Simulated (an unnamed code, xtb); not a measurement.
One start relaxed at several levels (xtb for GFN2-xTB, else the unnamed code in def2-TZVP; the unnamed code runs unrestricted): C4H11Ge (intended: SMILES [CH2]C(C)[CH2][GeH3]), torsions set: C3-C2-C4-Ge5 = 90 deg, C2-C4-Ge5-H14 = -60 deg.

```xyz
16

C      0.0322    -1.5904     0.0169
C     -0.7519    -0.4521    -0.4874
C     -1.7841     0.0294     0.5251
C      0.2176     0.6964    -0.8578
Ge     1.8142     0.7929     0.3080
H      0.1840    -1.7245     1.0707
H      0.6526    -2.1503    -0.6567
H     -1.2669    -0.7432    -1.4152
H     -2.4787    -0.7716     0.7703
H     -1.2937     0.3568     1.4401
H     -2.3507     0.8675     0.1163
H      0.5269     0.5848    -1.8986
H     -0.3178     1.6469    -0.7885
H      1.4789     1.0099     1.7510
H      2.6215    -0.4646     0.2257
H      2.7158     1.9127    -0.1196
```
Charge 0, spin multiplicity 2.

Bonds are judged by distance (1.2 times the sum of covalent radii, 1.32 for bridging hydrogen, 1.5 where pieces are held stiffly; atoms across a flat four-ring of two O, N, S or halogen bridges, and doubly bridged s-block atoms, are not joined).

The multiplicity alone is fixed; the levels may sit in different spatial states.

| level | first stationary point | lowering from it (kcal/mol) | final structure | point group | C–C bonds (Å) | C–Ge bonds (Å) | C–H bonds (Å) | lowest mode (cm⁻¹) | rough cost (core-s, shared machine) |
|---|---|---|---|---|---|---|---|---|---|
| GFN2-xTB | minimum | 0.0 | same bonds | C1 | 1.476 to 1.541 | 1.978 | 1.074 to 1.104 | 88 | - |
| PBE | minimum | 0.0 | same bonds | C1 | 1.488 to 1.543 | 1.985 | 1.091 to 1.116 | 43 | 1000 |
| PBE0 | minimum | 0.0 | same bonds | C1 | 1.484 to 1.533 | 1.968 | 1.083 to 1.106 | 38 | 2000 |

GFN2-xTB: This xTB method has no spin polarisation; the multiplicity only sets the occupations.
PBE: Another start of this set ends 0.40 kcal/mol lower at this level (same bonds; that end against this one: another conformation, C–C–C–Ge torsions 63/173° against 59/69°; C1).
PBE: At the end point <S²> = 0.75.
PBE0: Another start of this set ends 0.26 kcal/mol lower at this level (same bonds; that end against this one: another conformation, C–C–C–Ge torsions 62/173° against 59/68°; C1).
PBE0: At the end point <S²> = 0.76.
